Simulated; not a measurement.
No3+, 99 electrons, occupied as [Rn] 5f13 (the NIST ground configuration). Calculated with a radial shooting solver on a logarithmic mesh with Libxc functionals: scalar-relativistic Kohn-Sham, PBE, spin-polarised, spherical densities, point nucleus; open shells are filled with parallel spins first (spin-orbit coupling, left out, can overturn this in heavy ions).

Normalised radial functions P(r) = r R(r), r in bohr:

r,6p up,7s down
0.001991,0.0099,0.0528
0.00272,0.0160,0.0581
0.003716,0.0254,0.0608
0.005076,0.0398,0.0586
0.006935,0.0611,0.0487
0.009399,0.0895,0.0289
0.01284,0.1257,-0.0030
0.01754,0.1627,-0.0428
0.02396,0.1843,-0.0782
0.03274,0.1627,-0.0867
0.04473,0.0694,-0.0451
0.0611,-0.0912,0.0434
0.08348,-0.2341,0.1187
0.114,-0.2039,0.0844
0.1546,0.0567,-0.0667
0.2111,0.3304,-0.1694
0.2885,0.2074,-0.0259
0.3941,-0.2867,0.2122
0.5384,-0.4931,0.1481
0.7355,0.0075,-0.2108
1.005,0.7178,-0.3624
1.373,0.9659,-0.0412
1.875,0.7023,0.4671
2.542,0.3195,0.7112
3.472,0.0829,0.5533
4.744,0.0104,0.2296
6.48,0.0005,0.0466
8.853,0.0000,0.0039

6p up: eigenvalue -54.795 eV, 4 radial nodes at r = 0.0517, 0.147, 0.332, 0.733 bohr, <r> = 1.50 bohr, 90 % of the charge inside 2.17 bohr. 7s down (empty): eigenvalue -25.192 eV, 6 radial nodes at r = 0.0125, 0.0531, 0.137, 0.298, 0.618, 1.41 bohr, <r> = 2.85 bohr, 90 % of the charge inside 4.02 bohr.

The calculation behind this took 0.51 s on one thread (processor not recorded).
